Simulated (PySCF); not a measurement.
Isomers of C5H9NO.

All values: CAM-B3LYP/def2-SVPD (PySCF) at GFN2-xTB geometries, gas phase, one conformer each. Core orbitals are frozen in the response; Δα² is half the sum of the squared differences of the principal polarisabilities.

Question: Rank by polarisability anisotropy Δα, lowest first.
A. `[CH3:1]/[N:2]=[CH:3]\[CH2:4][CH2:5][CH:6]=[O:7]` with N2–C3–C4–C5 175°, C3–C4–C5–C6 173°, C4–C5–C6–O7 -2°
B. `[O:1]=[C:2]1[CH2:3][CH2:4][CH2:5][CH2:6][NH:7]1` with O1–C2–C3–C4 161°, C2–C3–C4–C5 49°, C3–C4–C5–C6 -64°, C4–C5–C6–N7 51°
C. `[CH3:1][CH2:2]/[CH:3]=[CH:4]/[C:5]([NH2:6])=[O:7]` with C1–C2–C3–C4 -120°, C3–C4–C5–N6 -179°, C4–C5–N6–H 1° and 180°
D. `[H]/[N:7]=[CH:6]/[O:5][CH2:4][C:2](=[CH2:1])[CH3:3]` with C1–C2–C4–O5 -120°, C2–C4–O5–C6 -179°, C4–O5–C6–N7 1°
E. tert-butyl isocyanate, `CC(C)(C)N=C=O`
F. `[CH3:1][O:2][C:3]1=[N:4][CH2:5][CH2:6][CH2:7]1` with C1–O2–C3–N4 0° (5-methoxy-3,4-dihydro-2H-pyrrole)

Answer: B (3.15 Å³), F (3.56 Å³), E (3.79 Å³), D (4.34 Å³), A (4.70 Å³), C (6.30 Å³).

Question: Rank by HOMO energy, lowest first.
A. `CC(C)(C)N=C=O` (tert-butyl isocyanate)
B. `[H]/[N:7]=[CH:6]/[O:5][CH2:4][C:2](=[CH2:1])[CH3:3]` with C1–C2–C4–O5 -120°, C2–C4–O5–C6 -179°, C4–O5–C6–N7 1°
C. `[CH3:1]/[N:2]=[CH:3]\[CH2:4][CH2:5][CH:6]=[O:7]` with N2–C3–C4–C5 175°, C3–C4–C5–C6 173°, C4–C5–C6–O7 -2°
D. `[CH3:1][O:2][C:3]1=[N:4][CH2:5][CH2:6][CH2:7]1` with C1–O2–C3–N4 0°

Answer: A (-9.36 eV), B (-8.76 eV), D (-8.55 eV), C (-8.39 eV).

All values together:

```json
{"SMILES": "C/C=C(\\C)C(N)=O", "μ (D)": "4.08", "HOMO (eV)": "-8.65", "LUMO (eV)": "0.40", "α (Å³)": "10.82", "Δα (Å³)": "4.79"}
{"SMILES": "CC/C=C/C(N)=O", "μ (D)": "3.75", "HOMO (eV)": "-8.85", "LUMO (eV)": "0.21", "α (Å³)": "11.17", "Δα (Å³)": "6.30"}
{"SMILES": "CC(C)(C)N=C=O", "μ (D)": "3.35", "HOMO (eV)": "-9.36", "LUMO (eV)": "0.81", "α (Å³)": "10.34", "Δα (Å³)": "3.79"}
{"SMILES": "COC1=NCCC1", "μ (D)": "0.92", "HOMO (eV)": "-8.55", "LUMO (eV)": "1.34", "α (Å³)": "10.11", "Δα (Å³)": "3.56"}
{"SMILES": "O=C1CCCCN1", "μ (D)": "4.49", "HOMO (eV)": "-8.57", "LUMO (eV)": "1.04", "α (Å³)": "10.00", "Δα (Å³)": "3.15"}
{"SMILES": "[H]/N=C/OCC(=C)C", "μ (D)": "0.91", "HOMO (eV)": "-8.76", "LUMO (eV)": "1.31", "α (Å³)": "10.92", "Δα (Å³)": "4.34"}
{"SMILES": "C/N=C\\CCC=O", "μ (D)": "1.97", "HOMO (eV)": "-8.39", "LUMO (eV)": "0.21", "α (Å³)": "10.49", "Δα (Å³)": "4.70"}
{"SMILES": "CN1CCCC1=O", "μ (D)": "4.23", "HOMO (eV)": "-8.35", "LUMO (eV)": "1.11", "α (Å³)": "10.09", "Δα (Å³)": "3.14"}
```

Conformers: `[CH3:1]/[CH:2]=[C:3](\[CH3:4])[C:5]([NH2:6])=[O:7]` with C2–C3–C5–N6 -35°, C3–C5–N6–H -179° and -8°; `[CH3:1][CH2:2]/[CH:3]=[CH:4]/[C:5]([NH2:6])=[O:7]` with C1–C2–C3–C4 -120°, C3–C4–C5–N6 -179°, C4–C5–N6–H 1° and 180°; `[CH3:1][O:2][C:3]1=[N:4][CH2:5][CH2:6][CH2:7]1` with C1–O2–C3–N4 0°; `[O:1]=[C:2]1[CH2:3][CH2:4][CH2:5][CH2:6][NH:7]1` with O1–C2–C3–C4 161°, C2–C3–C4–C5 49°, C3–C4–C5–C6 -64°, C4–C5–C6–N7 51°; `[H]/[N:7]=[CH:6]/[O:5][CH2:4][C:2](=[CH2:1])[CH3:3]` with C1–C2–C4–O5 -120°, C2–C4–O5–C6 -179°, C4–O5–C6–N7 1°; `[CH3:1]/[N:2]=[CH:3]\[CH2:4][CH2:5][CH:6]=[O:7]` with N2–C3–C4–C5 175°, C3–C4–C5–C6 173°, C4–C5–C6–O7 -2°; `[CH3:1][N:2]1[CH2:3][CH2:4][CH2:5][C:6]1=[O:7]` with C1–N2–C3–C4 168°, N2–C3–C4–C5 25°, C3–C4–C5–C6 -24°, C4–C5–C6–O7 -166°.

Time and hardware: 8 timed runs behind this (TDDFT CAM-B3LYP/def2-SVPD; inputs of 16 atoms) took 27 to 80 s of wall time each (median 41 s), on one thread (processor not recorded).
